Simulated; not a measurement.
Two structures of CH7NOSi, singlet, reached by relaxing down either side of one saddle point (PBE0-D4/def2-TZVP). Energies are electronic, without zero-point energy. Basis: def2-TZVPP and def2-QZVPP; cores frozen in the correlated methods. Extrapolation: Hartree–Fock as exp(−7.88 √X), correlation as X^−2.97. First:

Si1  (-1.027, -0.155, -0.367)
O2  (0.371, 0.407, -1.028)
C3  (1.640, 0.035, -0.551)
H4  (1.765, -1.056, -0.544)
H5  (-2.070, 0.443, -1.226)
H6  (-1.013, -1.644, -0.395)
N7  (-1.316, 0.253, 1.264)
H8  (2.397, 0.462, -1.211)
H9  (1.813, 0.409, 0.464)
H10  (-1.514, 1.191, 1.570)
H11  (-1.046, -0.347, 2.024)
(Å)

Second:

```json
{"atom": "Si1", "x (Å)": "-1.2124", "y (Å)": "-1.1939", "z (Å)": "-0.2280"}
{"atom": "O2", "x (Å)": "1.0693", "y (Å)": "2.0688", "z (Å)": "-0.1472"}
{"atom": "C3", "x (Å)": "1.9301", "y (Å)": "1.2682", "z (Å)": "-0.3806"}
{"atom": "H4", "x (Å)": "0.0705", "y (Å)": "-1.8774", "z (Å)": "-0.5946"}
{"atom": "H5", "x (Å)": "-1.7700", "y (Å)": "-0.6472", "z (Å)": "-1.4926"}
{"atom": "H6", "x (Å)": "-2.1146", "y (Å)": "-2.2345", "z (Å)": "0.3304"}
{"atom": "N7", "x (Å)": "-1.0721", "y (Å)": "0.0696", "z (Å)": "0.9181"}
{"atom": "H8", "x (Å)": "2.8973", "y (Å)": "1.5706", "z (Å)": "-0.8255"}
{"atom": "H9", "x (Å)": "1.7993", "y (Å)": "0.1903", "z (Å)": "-0.1648"}
{"atom": "H10", "x (Å)": "-0.5856", "y (Å)": "0.9246", "z (Å)": "0.6843"}
{"atom": "H11", "x (Å)": "-1.0118", "y (Å)": "-0.1391", "z (Å)": "1.9005"}
```

**Question.** Which bonds change from the first to the second?

**Answer.** CH₇NOSi ([CH3][O][SiH2][NH2]) → SiNH₅ ([NH2][SiH3]) + CH₂O ([CH2][O]); bonds formed: Si1–H4; bonds broken: Si1–O2, C3–H4.

**Question.** Give the saddle point's structure and its height above each. (Judge from chemistry; the value comes from the calculation.)

**Answer.** By the calculation: 3.251 eV above the first and 1.136 eV above the second (CCSD(T) at an estimated basis limit (MP2 extrapolated from triple and quadruple zeta, plus CCSD(T) − MP2 in triple zeta)).
Si1  (-0.704, -0.483, -0.283)
O2  (0.466, 1.357, -0.469)
C3  (1.388, 0.484, -0.517)
H4  (0.831, -0.863, -0.576)
H5  (-1.153, -0.027, -1.608)
H6  (-1.161, -1.905, -0.100)
N7  (-1.136, 0.164, 1.212)
H8  (1.950, 0.318, -1.453)
H9  (1.980, 0.250, 0.387)
H10  (-0.958, 1.121, 1.460)
H11  (-1.503, -0.416, 1.946)
(Å)

T1 diagnostic: at most 0.016.

Labels in which every atom is bracketed show which atoms are joined, not bond orders.

For scale, one of the runs: CCSD(T)/def2-TZVPP, 233 basis functions (an equivalent command: `dft run in.yaml --threads 4`). Hardware: 4 CPU threads, shared host. Wall time 100 s; peak host memory 4.2 GiB.
